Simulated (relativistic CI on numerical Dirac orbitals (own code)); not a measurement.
# Radial parameters of Cf3+

Calculated at this level of theory: Dirac-Coulomb-Breit CI, KLI orbitals optimised for each configuration, QED by a radiative potential, valence Slater integrals scaled by 0.85, P86 correlation energy added to each configuration (own radial code, finite nucleus).

Slater integrals F^k, G^k are unscaled and averaged over j, outside the closed core [Xe] 4f14 5d10 6s2; ζ comes from projecting the Hamiltonian with its Breit term on Σ l·s of the shell.

- 5f9 6p6: F^2(5f,5f) = 87715, F^4(5f,5f) = 57190, F^6(5f,5f) = 41956, ζ(5f) = 3586.6 cm⁻¹; <r>(5f) = 1.13, <r^2>(5f) = 1.543 (bohr units).
- 5f8 6p6 7s: F^2(5f,5f) = 91203, F^4(5f,5f) = 59736, F^6(5f,5f) = 43923, ζ(5f) = 3804.7, G^3(5f,7s) = 5089.7 cm⁻¹; <r>(5f) = 1.094, <r^2>(5f) = 1.431, <r>(7s) = 2.984, <r^2>(7s) = 9.879 (bohr units).
- 5f11 6p4: F^2(5f,5f) = 84202, F^4(5f,5f) = 54660, F^6(5f,5f) = 40012, ζ(5f) = 3169.5, F^2(6p,6p) = 66543, F^2(5f,6p) = 61665, G^2(5f,6p) = 41876, G^4(5f,6p) = 30656, ζ(6p) = 73284 cm⁻¹; <r>(5f) = 1.171, <r^2>(5f) = 1.67, <r>(6p) = 1.607, <r^2>(6p) = 2.909 (bohr units).

Correlation outside the listed configurations is missing or only estimated: errors of thousands of cm⁻¹ between configurations and terms are usual at this charge. Rates and lifetimes follow the computed energies and can be off by large factors. The fine structure of a lone outer electron comes out too small, for d and f at times inverted, and misplaced configurations move strength between like terms.

Averages of the first 5 configurations, taken without configuration mixing, which lowers the lowest level and can move excited configurations by several eV; other configurations of the list can lie among them:

```
Configuration  Parity  States  Average energy above the lowest level (eV)
      5f9 6p6     odd    2002                                         6.6
   5f8 6p6 7s    even    6006                                        16.7
     5f11 6p4     odd    5460                                        52.7
     5f10 6p5     odd    6006                                        29.2
   5f8 6p6 8s    even    6006                                        30.3
```

The run behind this took 2.6 s of wall time on one thread (processor not recorded).
